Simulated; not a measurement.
Geometry optimisation, RKS revPBE-D4/def2-SVP.

input.yaml

```yaml
crystal:
  periodic: [false, false, false]
  atoms:
    - { symbol: O, position_ang: [-1.2594, 0.8157, -1.1019] }
    - { symbol: Ge, position_ang: [0.2331, 0.5988, -0.2504] }
    - { symbol: C, position_ang: [0.0754, -1.0003, 0.8291] }
    - { symbol: Cl, position_ang: [-0.1277, -2.3968, -0.2043] }
    - { symbol: H, position_ang: [-1.1542, 1.6697, -1.671] }
    - { symbol: H, position_ang: [0.5304, 1.837, 0.6594] }
    - { symbol: H, position_ang: [-1.68422, -0.07817, -1.07691] }
    - { symbol: H, position_ang: [-0.6847, -0.8716, 1.562] }
    - { symbol: H, position_ang: [1.0646, -1.1347, 1.4338] }
basis:
  gaussian: { orbitals: def2-SVP }
hamiltonian:
  xc: revpbe
  dispersion: d4
relax:
  f_tol: 0.02
  max_steps: 50
output:
  orbitals: {}
```

Launched with:

```bash
$ dft run input.yaml --threads 2 --pin off --max-ram 3072MiB --backend cpu --events-out ev --progress --plain --runs-dir out
```

Task: Where does it end, and by what steps?

Result: The forces met the threshold. After 11 steps the energy has fallen by 3.387 eV; H5 moved furthest, 0.68 Å. The start is strongly strained (largest force component 9 eV/Å).

```tsv
step	energy less start (eV)	largest force component (eV/Å)	accepted
0	0.0000	9.032	yes
1	-1.7224	5.199	yes
2	-2.8368	1.563	yes
3	-3.2307	0.749	yes
4	-3.3209	0.593	yes
5	-3.3525	0.858	yes
6	-3.3763	0.301	yes
7	-3.3829	0.230	yes
8	-3.3857	0.071	yes
9	-3.3860	0.088	yes
10	-3.3868	0.029	yes
11	-3.3869	0.004	yes
```

```xyz
9
Properties=species:S:1:pos:R:3
O -1.364 0.834 -0.985
Ge 0.759 0.852 -0.234
C 0.180 -0.853 0.812
Cl -0.640 -2.031 -0.346
H -1.291 1.059 -1.934
H 0.345 1.811 1.006
H -1.496 -0.155 -0.987
H -0.554 -0.683 1.622
H 1.055 -1.394 1.226
```

Time of the run: 47 s on 2 threads of Arm Neoverse N1, on a shared host, peak memory 0.15 GiB.
